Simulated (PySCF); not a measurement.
## Finite-field polarisability of Tl⁺ (thallium, charge +1)

[Xe] 4f14 5d10 6s2, closed-shell 1S. All numbers are calculated (PySCF 2.14, scalar relativity through the core potential, in def2-QZVPPD with the def2 core potential (60 electrons)). Frozen: 5s2 5p6 5d10. Energy changes in a uniform field (μhartree):

| axis | F (au) | HF | MP2 | CCSD | CCSD(T) |
| --- | --- | --- | --- | --- | --- |
| x | 0.0029 | -101.356 | -98.968 | -97.355 | -97.355 |
| x | 0.0058 | -405.510 | -395.957 | -389.510 | -389.510 |

(1) Derive α along x at CCSD(T) from the two fields.

(2) And the mean polarisability at each level?

Answers

(1) With ΔE = −αF²/2 − γF⁴/24, α = −(16 ΔE(F) − ΔE(2F))/(6F²) = 23.15 bohr³.

(2) HF 24.10, MP2 23.53, CCSD 23.15, CCSD(T) 23.15 bohr³.
